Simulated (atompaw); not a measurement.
Pseudopotential generation for W: PAW (atompaw), PBEsol, scalar-relativistic.

The input file (atompaw 4.2.0.5):

```
W 74
GGA-PBESOL scalarrelativistic loggrid 2001 logderivrange -9 5 351
6 6 5 4 0 0
6 0 0
6 1 0
5 2 4
0 0 0
c
c
c
c
v
v
c
c
c
v
v
c
c
v
c
2
2.15 1.75 1.55 1.95
n
n
y
0.6
n
custom polynom vanderbiltortho besselshape
3 0 vpsmatchnc
1.40
1.60
2.15
1.80
2.15
2.15
PWSCFOUT
UPFDX 0.0125d0 UPFXMIN -7.d0 UPFZMESH 74.d0
END
```

Command:

```bash
atompaw < W.input > W.log
```

The program printed (summary file):

```
[... start of the log left out ...]
   Valence                  :     -748.10230306582321

 PAW parameters:
       lmax =            2
         rc =    2.1507749952686330
        irc =         1472
   rc_shape =    1.7519744698074742
    rc_vloc =    1.5597533994302804
    rc_core =    1.9544762204653581
   Vloc: VPS match (norm-conservation) with l= 3;e=   0.0000E+00
   Projector type: polynomial pseudization + Vanderbilt ortho.
   Bessel compensation charge shape zeroed at   1.7520E+00

 Number of basis functions     6
 No.   n  nodes  l      Energy         Cp coeff         Occ
  1    5    4    0   -0.6996451E+01 -0.5807171E+00  0.2000000E+01
  2    6    5    0   -0.1414744E+01 -0.2234372E+01  0.0000000E+00
  3    5    3    1   -0.4360191E+01 -0.1354097E+01  0.6000000E+01
  4    6    4    1   -0.9459921E+00  0.5721839E+00  0.0000000E+00
  5    5    2    2   -0.1463068E+01  0.2412607E+02  0.4000000E+01
  6  999    3    2    0.6000000E+00  0.2049587E+01  0.0000000E+00

 Eigenvalues of overlap operator (in the basis of projectors):
    1       -3.05886603E+02
    2       -1.60600610E+00
    3        5.00173543E+00
    4        6.38282818E+00
    5        1.62440582E+01
    6        1.10946924E+02

The overlap operator has at least one negative eigenvalue!
It might be not positive definite...
Program is stopping.
This probably means that your projectors are too similar
or that your PAW basis is incomplete.
Advice: try to change your input parameters (f.i. : reference energies).
```

The run stopped because the overlap operator built from these waves and projectors is not positive definite.

The run took about 15 s on one core of a shared server CPU.
